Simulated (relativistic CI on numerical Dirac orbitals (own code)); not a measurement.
Sensitivity of the levels of Pu8+ to α

Method of calculation: Dirac-Coulomb-Breit CI, separate exchange-only KLI orbitals for each configuration, derivatives by finite differences, unscaled Slater integrals, QED left out (own radial code, finite nucleus).

Configuration list (outside the closed core [Xe] 4f14 5d10): 5f³6s²6p³, 5f6s²6p⁴6d, 5f²6s6p⁵, 5f6s²6p⁴7s. The list is cut by size and lacks configurations that can hold low levels.

With x = (α/α₀)² − 1 an excitation energy changes as ω = ω₀ + qx; K = 2q/ω₀ is the relative enhancement. Terms are leading LS components, so labels can repeat.

Lowest level 5f³6s²6p³ ⁵I4.

| Level | ω₀ (cm⁻¹) | q (cm⁻¹) |
| --- | --- | --- |
| 5f³6s²6p³ ⁵I5 | 1792.0 | 2091 |
| 5f³6s²6p³ ⁵H3 | 2339.2 | 1902 |
| 5f³6s²6p³ ⁷I6 | 4735.1 | 3552 |
| 5f³6s²6p³ ⁷I7 | 9745.0 | 8694 |
| 5f³6s²6p³ ⁵D1 | 11662.0 | -1130 |
| 5f³6s²6p³ ⁵D0 | 13558.9 | 3766 |
| 5f³6s²6p³ ⁷F2 | 14949.3 | 2305 |
| 5f³6s²6p³ ³I6 | 15053.4 | 1661 |
| 5f³6s²6p³ ⁷I8 | 15139.4 | 12870 |
| 5f³6s²6p³ ⁵H4 | 15405.3 | 7282 |
| 5f³6s²6p³ ³D3 | 15761.8 | -29.46 |
| 5f³6s²6p³ ³I5 | 16370.9 | 5407 |
| 5f³6s²6p³ ⁵F3 | 19311.6 | 6637 |
| 5f³6s²6p³ ⁵G5 | 19373.9 | 5353 |
| 5f³6s²6p³ ⁵K9 | 20569.5 | 16200 |
| 5f³6s²6p³ ⁵G6 | 21130.9 | 7276 |
| 5f³6s²6p³ ⁷F4 | 21390.2 | 7205 |
| 5f³6s²6p³ ⁵P3 | 21903.8 | 7527 |
| 5f³6s²6p³ ⁵G4 | 23394.5 | 7115 |
| 5f³6s²6p³ ⁵G2 | 23459.8 | 6446 |
| 5f³6s²6p³ ⁵F1 | 23495.1 | 5878 |
| 5f³6s²6p³ ³I7 | 23598.1 | 7559 |
| 5f³6s²6p³ ³I6 | 24160.6 | 9373 |

At this charge configurations can still be misplaced by up to about 7 % of their energy. Terms inside the open d or f shell come out too wide with unscaled integrals, by 10 to 20 % near the neutral atom and by less at high charge. Levels and lines within the n = 5 or 6 shells can be off by up to 10 % or somewhat more, and those that change n by about 2 %, since core polarisation is missing.

(1) Which transition from the lowest level has the largest |K|?

Answers

(1) 5f³6s²6p³ ⁵I5 at 1792.0 cm⁻¹, K = 2.33.
